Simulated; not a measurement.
Correlation energies from several functionals, in hartree. Species: Rn3+ [Hg] 6p3; Cs [Xe] 6s1; Mn2+ [Ar] 3d5. Method: non-relativistic Kohn-Sham, PBE, spin-polarised, spherical densities, point nucleus; computed with a radial shooting solver on a logarithmic mesh with Libxc functionals. Every spin shell is full or empty, so the densities are truly spherical. Functionals are evaluated on that one density, not self-consistently.

functional,Rn3+,Cs,Mn2+
PW92,-8.8252,-5.2580,-1.9760
PZ,-8.8319,-5.2586,-1.9646
Chachiyo,-8.7311,-5.1906,-1.9377
PBE,-5.1961,-2.9559,-1.0053
PBEsol,-5.8126,-3.3409,-1.1573
LYP,-4.5516,-2.7802,-1.0332
P86,-5.8388,-3.3563,-1.1363
PW91,-5.5779,-3.1912,-1.0982
AM05,-8.3304,-4.9044,-1.8134
OP (B88),-4.4639,-2.6994,-0.99745
TPSS,-5.1917,-2.9562,-1.0087
SCAN,-5.2229,-2.9526,-1.0016
r2SCAN,-5.2417,-2.9715,-1.0085
B95,-6.4842,-3.6134,-1.1914
Tao-Mo,-5.0832,-2.8573,-0.94786

Time and hardware: 3 timed runs behind this needed 0.14 to 0.29 s of wall time each, on one thread (processor not recorded).
